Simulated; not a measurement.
Program: an electronic-structure code. Geometries: PBE0-D4/def2-TZVP. ΔE: electronic, gas phase. CBS: MP2 limit from def2 TZ/QZ plus the TZ coupled-cluster correction, frozen cores. This one scheme is used for every species. DFT in def2-TZVPP. For Se outer-core shells are correlated without core-valence functions, which leaves a few kJ/mol of doubt a bond. Scalar relativity is left out up to krypton. Each species was taken in one conformer, which may not be the lowest.

`C[Se][SiH2]O` + H₂ → `C[SeH]` + `O[SiH3]`  (hydrogenolysis of the Se–Si bond)

```json
{"species": "`C[Se][SiH2]O`", "ωB97X-V energy (Eh)": "-2807.81174"}
{"species": "H₂", "ωB97X-V energy (Eh)": "-1.17262"}
{"species": "`C[SeH]`", "ωB97X-V energy (Eh)": "-2441.84231"}
{"species": "`O[SiH3]`", "ωB97X-V energy (Eh)": "-367.12562"}
```

Q: Work out ΔE.

A: ΔE = (-2441.84231) + (-367.12562) − (-2807.81174) − (-1.17262) = 0.01643 Eh = +43.1 kJ/mol. CCSD(T)/CBS gives +49.9 kJ/mol.

Largest T1 diagnostic among the species: 0.011.

The D4 term adds +13.4 kJ/mol with B3LYP and +7.3 kJ/mol with PBE0; it sums over pairs of atoms, weighted by their polarisabilities, and B3LYP, whose exchange is more repulsive, gets the larger term. In def2-TZVPP, CCSD(T) changes the Hartree–Fock value by +24.4 kJ/mol (the triples alone add +5.7 kJ/mol) and MP2 changes it by +34.4 kJ/mol.

B3LYP here is the variant with VWN-RPA as its local correlation; programs differ in this.

Wall-clock times of runs on species here (2 to 10 atoms): PBE0-D4/def2-TZVPP single point (4 runs), 0.05 to 2.5 s each on 2 to 4 threads; PBE0-D4/def2-TZVP vibrational analysis (3 runs), 0.15 to 43 s each on 2 threads. The processor was Arm Neoverse V2 (where recorded). Some hosts were shared with other jobs. The program was a development build.
